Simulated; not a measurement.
Zn2+, configuration [Ar] 3d(3/2: 3, 5/2: 6) 4s1 (not the ground configuration). Calculated with a radial shooting solver on a logarithmic mesh with Libxc functionals: Dirac Kohn-Sham, BLYP, spin-unpolarised, spherical densities, finite nucleus; Fermi nuclear charge, rms radius 3.9283 fm.

Unscreened Slater integrals over Kohn-Sham orbitals (cm^-1). Large and small components are both included.

integral,value
"F0(4s1/2,4s1/2)",92750
"F0(4s1/2,3d5/2)",117010
"G2(4s1/2,3d5/2)",13125
"F0(4s1/2,3d3/2)",117100
"G2(4s1/2,3d3/2)",12955
"F0(4s1/2,3p3/2)",119010
"G1(4s1/2,3p3/2)",7551.9
"F0(3d5/2,3d5/2)",244280
"F2(3d5/2,3d5/2)",112540
"F4(3d5/2,3d5/2)",69924
"F0(3d5/2,3d3/2)",245060
"F2(3d5/2,3d3/2)",112900
"G2(3d5/2,3d3/2)",112770
"G4(3d5/2,3d3/2)",70070
"F0(3d5/2,3p3/2)",259830
"F2(3d5/2,3p3/2)",122300
"G1(3d5/2,3p3/2)",150630
"G3(3d5/2,3p3/2)",91524
"F0(3d3/2,3d3/2)",245840
"F2(3d3/2,3d3/2)",113270
"F0(3d3/2,3p3/2)",260700
"F2(3d3/2,3p3/2)",122700
"G1(3d3/2,3p3/2)",151000
"G3(3d3/2,3p3/2)",91771
"F0(3p3/2,3p3/2)",279400
"F2(3p3/2,3p3/2)",139380

The run behind this took 0.12 s of wall time on one thread (processor not recorded).
